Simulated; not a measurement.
Isomers of C15H15Br3MoN3 (quartet), relaxed with PBE-D4/def2-SVP; total energies from the program at CAM-B3LYP-D4/def2-TZVP.

```
isomer                     description  energy (Eh)
     A  fac-MoBr3(py)3 (C₁₅H₁₅Br₃MoN₃)  -8536.01612
     B  mer-MoBr3(py)3 (C₁₅H₁₅Br₃MoN₃)  -8536.03618
```

In the def2 sets Mo takes a core potential; there is no spin–orbit coupling. Single mean-field runs in def2-TZVP are fitted with def2-universal-jkfit.

Task: Work out the relative energies (1 Eh = 2625.5 kJ/mol) and the Boltzmann populations at 1200 K from electronic energies alone (R = 8.314 J/mol/K).

Result: ΔE: A 52.7, B 0.0 kJ/mol. RT = 9.98 kJ/mol. Factors exp(−ΔE/RT): A 0.00509, B 1; sum 1.005. Populations: A 0.5 %, B 99.5 %. Zero-point energy, vibrational entropy and symmetry numbers are left out and can shift these; an error of 4 kJ/mol changes a ratio by a factor of 1.5. Over the other density-functional and correlated levels in def2 sets, the gap between B and A ranges from 43 to 58 kJ/mol.

Cost: of two timed runs behind this (CAM-B3LYP-D4/def2-TZVP single point; inputs of 37 atoms), the shorter needed 10 s of wall time and the longer 13 s, on one NVIDIA H100 GPU, with 4 threads of AMD EPYC 7R13. The hosts and some GPUs were shared, so the times are rough. The program was a development build.
